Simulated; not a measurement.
Ac4+, 85 electrons, occupied as [Hg] 6p5.

Method: Dirac Kohn-Sham, PBEsol, spin-unpolarised, spherical densities, finite nucleus; open shells are shared between the two j in proportion to 2j + 1; Fermi nuclear charge, rms radius 5.6697 fm; computed with a radial shooting solver on a logarithmic mesh with Libxc functionals.

Energy parts (eV):
| part | energy |
|---|---|
| total | -701073.65 |
| kinetic | 843210.95 |
| electron-nucleus | -1792761.45 |
| Hartree | 260524.96 |
| exchange-correlation | -12048.12 |

Orbitals (lengths in bohr, moments of r in powers of bohr; r(max) is where P^2 peaks; r(90%) holds 90 % of the orbital's charge):
orbital     occ.  eigenvalue (eV)  r(90%)   <1/r>    r(max)      <r^2>
1s1/2          2        -106758.0  0.0265   115.6  0.008620  0.0002876
2s1/2          2        -19718.79  0.0939   29.02   0.05106   0.004259
2p1/2          2        -19011.99  0.0815   29.00   0.03672   0.002952
2p3/2          4        -15764.20  0.0945   21.93   0.04527   0.004121
3s1/2          2        -4942.769   0.228   10.59    0.1439    0.02754
3p1/2          2        -4618.029   0.220   10.51    0.1334    0.02480
3p3/2          4        -3876.526   0.244   8.647    0.1505    0.03098
3d3/2          4        -3349.485   0.219   8.551    0.1160    0.02335
3d5/2          6        -3196.425   0.226   8.162    0.1206    0.02500
4s1/2          2        -1253.947   0.484   4.534    0.3210     0.1289
4p1/2          2        -1108.541   0.488   4.427    0.3172     0.1291
4p3/2          4        -918.4873   0.539   3.784    0.3508     0.1576
4d3/2          4        -683.3127   0.551   3.600    0.3393     0.1588
4d5/2          6        -648.0643   0.566   3.464    0.3491     0.1680
4f5/2          6        -339.7843   0.587   3.181    0.2998     0.1665
4f7/2          8        -330.9045   0.595   3.129    0.3041     0.1713
5s1/2          2        -296.4097    1.01   1.983    0.6750     0.5712
5p1/2          2        -241.5081    1.07   1.871    0.6974     0.6274
5p3/2          4        -198.7069    1.18   1.635    0.7697     0.7684
5d3/2          4        -118.3206    1.38   1.407    0.8434      1.009
5d5/2          6        -112.0996    1.42   1.357    0.8679      1.072
6s1/2          2         -73.9745    2.22  0.8431     1.454      2.743
6p1/2    1.66667         -58.0885    2.47  0.7540     1.588      3.365
6p3/2    3.33333         -50.5070    2.73  0.6694     1.763      4.121

The highest occupied level is 6p3/2 at -50.507 eV. For comparison, the ionisation energy in NIST's Atomic Spectra Database is 55 eV (theoretical). In exact Kohn-Sham theory the highest level is minus the ionisation energy, but local and semilocal functionals leave it too shallow, through self-interaction and a potential that decays too fast; potentials with the right tail come closer. The electron density at the nucleus is 4.839e+06 e/bohr^3. Summed over all electrons, <r^2> = 46.44 bohr^2, which gives a Langevin (diamagnetic) susceptibility term of -36.8 x 10^-6 cm^3/mol.

Beside tabulated values, note that spin-unpolarised runs miss the spin-polarisation part of the exchange energy of open shells.

Time and hardware: the run behind this took 0.17 s on one thread (processor not recorded).
